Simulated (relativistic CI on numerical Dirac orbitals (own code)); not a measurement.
Sensitivity of the levels of Cn⁵⁴⁺ to α and to the nuclear radius

Method of calculation: Dirac-Coulomb-Breit CI, KLI orbitals optimised for each configuration, derivatives by finite differences, unscaled Slater integrals, QED left out (own radial code, finite nucleus).

Configuration list (outside the closed core [Ar] 3d10 4s2): 4p6 4d10 4f12, 4p6 4d9 4f13, 4p6 4d10 4f11 5s, 4p6 4d8 4f14, 4p6 4d10 4f10 5s2, 4p5 4d10 4f13, 4p6 4d10 4f11 5p, 4p6 4d10 4f11 5d. Levels of other configurations are missing.

With x = (α/α₀)² − 1 an excitation energy changes as ω = ω₀ + qx; K = 2q/ω₀ is the relative enhancement. Terms are leading LS components, so labels can repeat. The field-shift factor is F = δν/δ⟨r²⟩ for the transition from the lowest level.

Lowest level 4p6 4d10 4f12 3H_6.

| Level | ω₀ (cm⁻¹) | q (cm⁻¹) | K | F (GHz/fm²) |
| --- | --- | --- | --- | --- |
| 4p6 4d10 4f12 3F_4 | 16549 | -293.2 | -0.0354 | 0.852 |
| 4p6 4d10 4f12 1D_2 | 84390 | 3741 | 0.0887 | 7.18 |
| 4p6 4d10 4f12 3P_0 | 195034 | 11420 | 0.117 | 19 |
| 4p6 4d10 4f12 3H_5 | 299823 | 282400 | 1.88 | 115 |
| 4p6 4d10 4f12 1G_4 | 321845 | 283500 | 1.76 | 117 |
| 4p6 4d10 4f12 3F_3 | 328122 | 285200 | 1.74 | 118 |
| 4p6 4d10 4f12 3P_2 | 387635 | 286300 | 1.48 | 123 |
| 4p6 4d10 4f12 1I_6 | 399567 | 274800 | 1.38 | 121 |
| 4p6 4d10 4f12 3P_1 | 428084 | 288200 | 1.35 | 126 |
| 4p6 4d10 4f12 3H_4 | 619192 | 566700 | 1.83 | 232 |
| 4p6 4d10 4f12 3F_2 | 676243 | 565900 | 1.67 | 236 |
| 4p6 4d10 4f12 1S_0 | 815500 | 563800 | 1.38 | 247 |
| 4p6 4d10 4f11 5s 5I°_8 | 3588077 | -5.529e+06 | -3.08 | 37700 |

At this charge energies of transitions that change n are usually good to better than 1 %, and those within a shell (Δn = 0) to a few per cent.
